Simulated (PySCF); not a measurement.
Isomers of C4H8FNSi2, mass 145.018 u with the commonest isotopes. Theory: CAM-B3LYP/def2-SVPD in PySCF (dipole) on a GFN2-xTB geometry, gas phase. One conformer each, none proved a minimum here; rigid rotors.

Question: Order these by rotational constant B, smallest first.
A. `[N:1]#[C:2][C@@H:3]([F:4])/[C:5]([SiH3:6])=[CH:7]/[SiH3:8]` with C2–C3–C5–Si6 -96°
B. `[NH2:1][Si@@H:2]1[CH:3]=[CH:4][SiH2:5][CH:6]=[C:7]1[F:8]` with H–N1–Si2–C3 161° and -59°, N1–Si2–C3–C4 -125°, C3–C4–Si5–C6 10°, C4–Si5–C6–C7 -10°, N1–Si2–C7–C6 128°
C. `[N:1]#[C:2][C@H:3]([F:4])/[C:5]([SiH3:6])=[CH:7]\[SiH3:8]` with C2–C3–C5–Si6 95°

Answer: A (883.5 MHz), C (1053 MHz), B (1277 MHz).

Question: Order these by rotational constant A, smallest first.
A. `[N:1]#[C:2][C@H:3]([F:4])/[C:5]([SiH3:6])=[CH:7]\[SiH3:8]` with C2–C3–C5–Si6 95°
B. `[N:1]#[C:2][C@@H:3]([F:4])/[C:5]([SiH3:6])=[CH:7]/[SiH3:8]` with C2–C3–C5–Si6 -96°
C. `[CH:1]#[C:2][C@@H:3]1[SiH2:4][NH:5][SiH2:6][C@H:7]1[F:8]` with C2–C3–Si4–N5 -88°, C3–Si4–N5–Si6 -14°, Si4–N5–Si6–C7 -4°, N5–Si6–C7–F8 -92°
D. `[N:1]#[C:2][C@@:3]1([F:4])[CH2:5][CH2:6][SiH2:7][SiH2:8]1` with C2–C3–C5–C6 175°, C3–C5–C6–Si7 -50°, C5–C6–Si7–Si8 25°, C6–Si7–Si8–C3 1°
E. `[NH2:1][Si@@H:2]1[CH:3]=[CH:4][SiH2:5][CH:6]=[C:7]1[F:8]` with H–N1–Si2–C3 161° and -59°, N1–Si2–C3–C4 -125°, C3–C4–Si5–C6 10°, C4–Si5–C6–C7 -10°, N1–Si2–C7–C6 128°

Answer: A (1587 MHz), C (1703 MHz), B (1896 MHz), E (1949 MHz), D (2429 MHz).

Question: Order these by rotational constant C, smallest first.
A. `[N:1]#[C:2]/[C:3]([SiH3:4])=[C:5](/[SiH3:6])[CH2:7][F:8]` with C3–C5–C7–F8 180°
B. `[NH2:1][Si@@H:2]1[CH:3]=[CH:4][SiH2:5][CH:6]=[C:7]1[F:8]` with H–N1–Si2–C3 161° and -59°, N1–Si2–C3–C4 -125°, C3–C4–Si5–C6 10°, C4–Si5–C6–C7 -10°, N1–Si2–C7–C6 128°
C. `[N:1]#[C:2][C@@:3]1([F:4])[CH2:5][CH2:6][SiH2:7][SiH2:8]1` with C2–C3–C5–C6 175°, C3–C5–C6–Si7 -50°, C5–C6–Si7–Si8 25°, C6–Si7–Si8–C3 1°
D. `[CH:1]#[C:2][C@@H:3]1[SiH2:4][NH:5][SiH2:6][C@H:7]1[F:8]` with C2–C3–Si4–N5 -88°, C3–Si4–N5–Si6 -14°, Si4–N5–Si6–C7 -4°, N5–Si6–C7–F8 -92°
E. `[N:1]#[C:2][C@@H:3]([F:4])/[C:5]([SiH3:6])=[CH:7]/[SiH3:8]` with C2–C3–C5–Si6 -96°
F. `[N:1]#[C:2][C@H:3]([F:4])/[C:5]([SiH3:6])=[CH:7]\[SiH3:8]` with C2–C3–C5–Si6 95°

Answer: A (669.3 MHz), E (714.0 MHz), F (779.1 MHz), B (825.9 MHz), C (929.5 MHz), D (1149 MHz).

```
                         SMILES  point group  Ia (u·Å²)  Ib (u·Å²)  Ic (u·Å²)      κ  μa (D)  μb (D)  μc (D)
 N#C[C@H](F)/C([SiH3])=C\[SiH3]           C1     318.44     479.99     648.66  -0.32    1.23    2.94    1.30
        N[Si@@H]1C=C[SiH2]C=C1F           C1     259.32     395.72     611.92  -0.20    0.07    1.81    0.01
 C#C[C@@H]1[SiH2]N[SiH2][C@H]1F           C1     296.71     391.14     439.75  -0.48    0.42    1.10    1.22
N#C[C@@H](F)/C([SiH3])=C/[SiH3]           C1     266.56     572.01     707.86  -0.71    2.46    0.78    2.06
    N#C[C@@]1(F)CC[SiH2][SiH2]1           C1     208.08     474.78     543.70  -0.82    4.43    0.38    0.53
     N#C/C([SiH3])=C(/[SiH3])CF           Cs     296.11     474.04     755.12  -0.23    0.90    3.00    0.01
     N#C/C([SiH3])=C(\[SiH3])CF           Cs     322.56     402.51     709.88   0.27    0.12    4.12    0.00
```

Cost: 7 timed runs behind this (TDDFT CAM-B3LYP/def2-SVPD; inputs of 16 atoms) needed 1.9 to 2.8 min of wall time each (median 2.2 min), on one thread of various Arm Neoverse and Intel Xeon processors. The hosts were shared with other jobs, which can slow a run.
